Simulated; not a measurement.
Steps of a relaxation of CH₅BrFNSi (`N[SiH](Br)CF`) with RKS PBE0-D4/def2-TZVP.

```sh
$ dft run in.yaml --threads 4 --pin off --events-out ev --progress --plain --max-ram 10444MiB
```

```yaml
crystal:
  periodic: [false, false, false]
  atoms:
    - {symbol: N, position_ang: [-0.337033, 0.083022, 1.575072]}
    - {symbol: Si, position_ang: [0.571433, -0.443179, 0.203900]}
    - {symbol: Br, position_ang: [2.602010, 0.536816, -0.061664]}
    - {symbol: C, position_ang: [-0.513660, 0.036591, -1.290033]}
    - {symbol: F, position_ang: [-0.986739, 1.337054, -1.077568]}
    - {symbol: H, position_ang: [0.039783, -0.021404, 2.520472]}
    - {symbol: H, position_ang: [-0.799230, 0.991994, 1.467773]}
    - {symbol: H, position_ang: [0.844215, -1.914390, 0.285252]}
    - {symbol: H, position_ang: [-1.383610, -0.656173, -1.369670]}
    - {symbol: H, position_ang: [0.045932, -0.001631, -2.250634]}
basis:
  gaussian: {orbitals: def2-TZVP}
hamiltonian: {xc: pbe0, dispersion: d4}
relax: {f_tol: 0.005, max_steps: 150}
```

Positions (Å) and forces (eV/Å) along the path, 7 of 7 steps:

```xyz
10
step=1 energy=-83237.0934 eV
N    -0.337    0.083    1.575    0.356    0.285   -0.027
Si    0.571   -0.443    0.204   -0.223    0.165    0.289
Br    2.602    0.537   -0.062   -0.379   -0.188    0.060
C    -0.514    0.037   -1.290    0.065   -0.343   -0.200
F    -0.987    1.337   -1.078    0.075   -0.361   -0.164
H     0.040   -0.021    2.520   -0.226    0.059   -0.614
H    -0.799    0.992    1.468    0.295   -0.560    0.106
H     0.844   -1.914    0.285   -0.049    0.344   -0.032
H    -1.384   -0.656   -1.370    0.413    0.463    0.065
H     0.046   -0.002   -2.251   -0.327    0.136    0.518
10
step=2 energy=-83237.1389 eV
N    -0.327    0.086    1.581    0.175    0.084   -0.198
Si    0.555   -0.435    0.206   -0.181    0.080    0.199
Br    2.562    0.529   -0.048   -0.012   -0.001   -0.002
C    -0.509    0.029   -1.294   -0.009   -0.119   -0.036
F    -0.997    1.323   -1.110    0.021   -0.068   -0.031
H     0.053   -0.036    2.510   -0.058   -0.010   -0.163
H    -0.770    0.995    1.493    0.051   -0.166    0.055
H     0.835   -1.890    0.283   -0.044    0.068   -0.016
H    -1.370   -0.651   -1.380    0.130    0.119    0.023
H     0.051   -0.001   -2.239   -0.073    0.014    0.170
10
step=3 energy=-83237.1451 eV
N    -0.322    0.089    1.572    0.082    0.036   -0.078
Si    0.557   -0.424    0.207   -0.108   -0.012    0.033
Br    2.561    0.540   -0.050    0.010    0.000   -0.003
C    -0.507    0.026   -1.288    0.034    0.023    0.020
F    -0.991    1.322   -1.123   -0.009    0.019   -0.004
H     0.046   -0.055    2.499   -0.008   -0.021    0.021
H    -0.765    0.994    1.499   -0.035    0.004    0.037
H     0.818   -1.878    0.276    0.029   -0.017    0.002
H    -1.366   -0.648   -1.365   -0.011   -0.024    0.009
H     0.053   -0.016   -2.224    0.014   -0.007   -0.037
10
step=4 energy=-83237.1463 eV
N    -0.318    0.093    1.575    0.028    0.031   -0.039
Si    0.552   -0.422    0.206   -0.014   -0.011    0.015
Br    2.557    0.540   -0.052    0.022    0.009   -0.007
C    -0.506    0.027   -1.291    0.006    0.026    0.015
F    -0.990    1.324   -1.135    0.000    0.004    0.000
H     0.045   -0.066    2.501   -0.009   -0.014    0.011
H    -0.765    0.996    1.512   -0.024    0.000    0.032
H     0.820   -1.874    0.277    0.003   -0.014    0.002
H    -1.366   -0.647   -1.364   -0.027   -0.023   -0.005
H     0.054   -0.022   -2.227    0.014   -0.008   -0.023
10
step=5 energy=-83237.1472 eV
N    -0.312    0.099    1.577   -0.006    0.022    0.018
Si    0.550   -0.415    0.206    0.045   -0.015   -0.007
Br    2.559    0.543   -0.058   -0.001    0.004   -0.005
C    -0.506    0.027   -1.293   -0.014    0.020   -0.006
F    -0.985    1.327   -1.151    0.005   -0.009    0.001
H     0.036   -0.086    2.504   -0.014    0.001   -0.021
H    -0.767    0.999    1.531   -0.001   -0.013    0.017
H     0.821   -1.868    0.278   -0.010   -0.002    0.007
H    -1.368   -0.646   -1.360   -0.009   -0.006   -0.004
H     0.055   -0.034   -2.230    0.004   -0.003   -0.001
10
step=6 energy=-83237.1475 eV
N    -0.309    0.103    1.576   -0.003    0.003   -0.002
Si    0.552   -0.412    0.206   -0.010    0.017   -0.011
Br    2.559    0.547   -0.067    0.000    0.000   -0.002
C    -0.506    0.027   -1.295    0.023   -0.015    0.008
F    -0.984    1.328   -1.155   -0.002    0.005    0.001
H     0.028   -0.100    2.504   -0.001   -0.001    0.005
H    -0.764    1.003    1.541    0.002   -0.003    0.001
H     0.820   -1.865    0.286    0.003   -0.010    0.000
H    -1.368   -0.646   -1.361   -0.007    0.001   -0.001
H     0.056   -0.036   -2.231   -0.004    0.002    0.000
10
step=7 energy=-83237.1475 eV
N    -0.310    0.103    1.577    0.001    0.000   -0.001
Si    0.552   -0.411    0.206   -0.004    0.004   -0.003
Br    2.558    0.550   -0.069    0.000    0.001    0.000
C    -0.506    0.026   -1.295    0.003   -0.001    0.000
F    -0.981    1.328   -1.158    0.003   -0.001    0.002
H     0.024   -0.104    2.504    0.000   -0.001    0.000
H    -0.762    1.005    1.543    0.000    0.000    0.000
H     0.821   -1.864    0.286   -0.001   -0.001    0.001
H    -1.369   -0.645   -1.360   -0.001    0.000    0.000
H     0.056   -0.039   -2.231   -0.001    0.000   -0.001
```

Run time 30 s (4 threads of an Arm Neoverse V2 on a shared host); peak host memory 0.63 GiB.
